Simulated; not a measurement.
Molecule: C$_{4}$H$_{5}$GeS, charge 0, multiplicity 2. It need not be the lowest isomer of its formula. SMILES: [GeH3][c]1cc[c]s1
Coordinates optimised at B3LYP-D3(BJ)/def2-TZVP:
```xyz
11

Ge    -1.6659     0.0347     0.3937
C      0.2531     0.0920     0.0902
C      1.1944     0.7202     0.8671
C      2.5382     0.5892     0.3906
C      2.5392    -0.1462    -0.7440
S      1.0189    -0.6882    -1.2696
H     -2.4201     0.6689    -0.7867
H     -2.1440    -1.4166     0.5652
H     -1.9298     0.8335     1.6797
H      0.9412     1.2686     1.7648
H      3.4078     1.0140     0.8684
```
Charge 0, spin multiplicity 2.

Property: atomisation energy (electronic, to ground-state atoms), in kcal/mol. Cores are frozen in the correlated levels unless marked. Open shells are spin-unrestricted. No spin-orbit coupling. The frozen core is the preceding noble-gas configuration, with the filled d and f shells of earlier blocks. No relativistic terms. The coupled-cluster limit lacks core correlation, which all-electron functionals hold. CBS marks a two-point X^-3 extrapolation of the correlation energy; Hartree-Fock from the larger set. The bracket is a focal-point correction in the basis named.

```csv
level,program,atomisation energy (kcal/mol),minus last row
HF/def2-TZVPP,unnamed code,729.8,-286.5
PBE-D3(BJ)/def2-TZVPD,unnamed code + dftd3,1059.2,42.9
BLYP/def2-TZVPD,unnamed code,1002.0,-14.3
revPBE-D3(BJ)/def2-TZVPD,unnamed code + dftd3,1027.3,11.0
r2SCAN-D3(BJ)/def2-TZVPD,unnamed code + dftd3,1035.2,18.9
B3LYP-D4/def2-TZVPD,unnamed code + dftd4,1018.4,2.1
PBE0/6-31G*,unnamed code,1021.7,5.4
LC-wPBE-D3(BJ)/def2-TZVPD,unnamed code + dftd3,1027.9,11.6
B2PLYP-D3(BJ)/def2-TZVPD,unnamed code + dftd3,1012.3,-4.0
MP2/def2-SVP,unnamed code,972.6,-43.7
SCS-MP2/STO-3G,unnamed code,1063.2,46.9
SCS-MP2/6-31G*,unnamed code,909.9,-106.4
CCSD/6-31G*,unnamed code,904.3,-112.0
"RI-MP2/CBS(def2-TZVPP,def2-QZVPP)+[CCSD(T)-MP2]/def2-TZVPP",unnamed code,1015.3,-1.0
"CCSD(T)/CBS(def2-TZVPP,def2-QZVPP)",unnamed code,1016.3,0.0
```

The UHF reference is spin-contaminated (<S^2> 0.39 over the pure value in the largest basis).
